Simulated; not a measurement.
Reaction (ligand exchange at the Si–N bond): `C[SiH](N)Cl` + CH₃OH → `CO[SiH](C)Cl` + NH₃

Calculated with an electronic-structure code (gas phase, PBE0-D4/def2-TZVP geometries, no zero-point term in ΔE). CCSD(T)/CBS is the MP2 limit (def2-TZVPP, def2-QZVPP) plus CCSD(T) − MP2 in def2-TZVPP, frozen cores. This one scheme is used for every species. Functionals use def2-TZVPP. B3LYP here is the variant with VWN-RPA as its local correlation; programs differ in this. Each species was taken in one conformer, which may not be the lowest.

`C[SiH](N)Cl`:

Cartesian coordinates in Å:
```
C -0.344 1.128 0.772
Si 0.404 0.002 -0.496
N -0.449 -1.474 -0.540
Cl 2.417 -0.206 -0.007
H 0.206 2.070 0.820
H -1.387 1.341 0.525
H -0.308 0.669 1.763
H 0.400 0.556 -1.869
H -0.664 -1.958 0.318
H -0.275 -2.130 -1.285
```

CH₃OH:

Cartesian coordinates in Å:
```
C 0.110 0.309 -0.139
O -0.402 -1.004 -0.137
H 0.161 0.630 -1.180
H 1.121 0.365 0.284
H -0.536 1.010 0.402
H -0.454 -1.309 0.771
```

`CO[SiH](C)Cl`:

Cartesian coordinates in Å:
```
C -0.788 -1.330 -1.111
O 0.452 -1.137 -0.467
Si 0.724 -0.116 0.774
C 0.386 1.656 0.346
Cl -0.503 -0.617 2.360
H -1.549 -1.679 -0.406
H -1.142 -0.408 -1.585
H -0.653 -2.087 -1.884
H 2.120 -0.357 1.190
H -0.664 1.806 0.083
H 1.005 1.968 -0.499
H 0.614 2.300 1.198
```

NH₃:

Cartesian coordinates in Å:
```
N -0.259 -0.006 -0.111
H 0.110 0.936 -0.074
H -0.246 -0.368 0.835
H 0.394 -0.561 -0.650
```

```csv
level,ΔE (eV)
B3LYP-D4,-0.48
BHLYP-D4,-0.49
ωB97X-V,-0.46
r2SCANh,-0.45
HF/def2-SVP,-0.40
CCSD(T)/def2-SVP,-0.44
CCSD/def2-TZVPP,-0.47
CCSD(T)/def2-TZVPP,-0.48
```

(1) What does CCSD(T)/CBS give? (Best estimate.)

Largest T1 diagnostic among the species: 0.010.

## Answers

(1) The program gave: -0.47 eV. The listed levels differ from it by -0.01, -0.02, 0.01, 0.02, 0.07, 0.03, 0.00, -0.01 eV.

Leaving LDA and LC-ωPBE aside and taking each functional with its dispersion term where it has one, the values, not all of them listed here, spread over 0.08 eV, from B97M-V to HSE06-D4. The D4 term adds −0.04 eV with B3LYP and −0.03 eV with PBE0; it sums over pairs of atoms, weighted by their polarisabilities, and B3LYP, whose exchange is more repulsive, gets the larger term.

CCSD(T)/CBS has its own doubt, a few kJ/mol and more with outer-core shells, so smaller differences from it don't rank the levels.

Wall-clock times of runs on species here (4 to 12 atoms): LC-wPBE/def2-TZVPP single point, 0.75 s on 2 threads; PBE0-D4/def2-TZVPP single point (4 runs), 0.46 to 3.4 s each on 2 to 4 threads; B3LYP-D4/def2-TZVPP single point (4 runs), 0.83 to 5.5 s each on 2 to 4 threads; B97M-V/def2-TZVPP single point (4 runs), 1.2 to 8 s each on 2 to 4 threads; MP2/def2-QZVPP single point (2 runs), 9 to 36 s each on 2 to 4 threads; PBE0-D4/def2-TZVP vibrational analysis (4 runs), 7.5 to 95 s each on 2 to 4 threads, plus one NVIDIA H100 GPU for one of the runs. The processor was AMD EPYC 7R13 (where recorded). Some hosts and some GPUs were shared with other jobs. The program was a development build.
